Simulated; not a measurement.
An input meant for ZnMe(nPr) (C4H10Zn) (charge 0, singlet; with a point charge).

```yaml
crystal:
  periodic: [false, false, false]
  atoms:
    - {symbol: C, position_ang: [0.444123, 0.490490, 3.445626]}
    - {symbol: C, position_ang: [0.418684, 0.471029, -0.462903]}
    - {symbol: C, position_ang: [-0.510923, -0.571147, -1.107272]}
    - {symbol: C, position_ang: [-0.491647, -0.545452, -2.639019]}
    - {symbol: Zn, position_ang: [0.430763, 0.479957, 1.495788]}
    - {symbol: H, position_ang: [0.654206, -0.519993, 3.854997]}
    - {symbol: H, position_ang: [-0.533475, 0.820090, 3.856074]}
    - {symbol: H, position_ang: [1.220849, 1.178481, 3.841018]}
    - {symbol: H, position_ang: [1.463455, 0.314313, -0.818497]}
    - {symbol: H, position_ang: [0.141683, 1.491521, -0.815652]}
    - {symbol: H, position_ang: [-1.556773, -0.417465, -0.757588]}
    - {symbol: H, position_ang: [-0.236612, -1.593075, -0.760703]}
    - {symbol: H, position_ang: [0.530112, -0.740458, -3.028161]}
    - {symbol: H, position_ang: [-1.170324, -1.306226, -3.078712]}
    - {symbol: H, position_ang: [-0.804111, 0.447945, -3.024995]}
basis:
  gaussian: {orbitals: aug-cc-pVDZ, point_charges: [{charge: 1.00, position_ang: [4.514, 0.374, 0.253]}]}
magnetization: {spin_polarized: true, initial_magnetization: 1}
hamiltonian: {xc: {name: PBE0}}
scf: {omitted_lower_state_checks: [starts]}
output: {forces: true}
```

```sh
$ dft run in.yaml --threads 4 --pin off --events-out ev --progress --plain --max-ram 4787MiB
```

Shortened log:

```
Error: a molecule whose nuclei and cores have a total charge of 64 cannot have a net charge of 0 together with 1 unpaired electrons
```

In this input the number of unpaired electrons doesn't fit the electron count. The program refused the input.

Run time: the run behind this (15 atoms in its input) lasted 0.05 s of wall time on 4 threads of AMD EPYC 7B13. The host was shared, so the time is rough. The program was a development build.
